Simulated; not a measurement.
The numbers below are computed, except where a source is named.
Nd2+, configuration [Xe] 4f4 (the NIST ground configuration). Level of theory: scalar-relativistic Kohn-Sham, exchange-only LDA, spin-polarised, spherical densities, point nucleus; open shells are filled with parallel spins first (spin-orbit coupling, left out, can overturn this in heavy ions) (a radial shooting solver on a logarithmic mesh with Libxc functionals).

Unscreened Slater integrals over Kohn-Sham orbitals (cm^-1). They are taken over the spin-up orbitals.

integral    value
F0(4f,4f)  192910
F2(4f,4f)   87933
F4(4f,4f)   54457
F6(4f,4f)   38980
F0(4f,5p)  134600
F2(4f,5p)   50184
G2(4f,5p)   30299
G4(4f,5p)   22548
F0(4f,5s)  150590
G3(4f,5s)   33297
F0(4f,4d)  227160
F2(4f,4d)  104890
F4(4f,4d)   66111
G1(4f,4d)  123310
G3(4f,4d)   76467
G5(4f,4d)   53800
F0(5p,5p)  115600
F2(5p,5p)   62136
F0(5p,5s)  123870
G1(5p,5s)   82561
F0(5p,4d)  145010
F2(5p,4d)   40558
G1(5p,4d)   11453
G3(5p,4d)   11104
F0(5s,5s)  134730
F0(5s,4d)  165090
G2(5s,4d)   17984
F0(4d,4d)  279160
F2(4d,4d)  141770
F4(4d,4d)   94713

Derived for the open shells (J is the average intra-shell exchange parameter used in DFT+U). 4f: F4/F2 = 0.619, F6/F2 = 0.443, J = (286 F2 + 195 F4 + 250 F6)/6435 = 7073 cm^-1.

The calculation behind this took 0.37 s of wall time on one thread (processor not recorded).
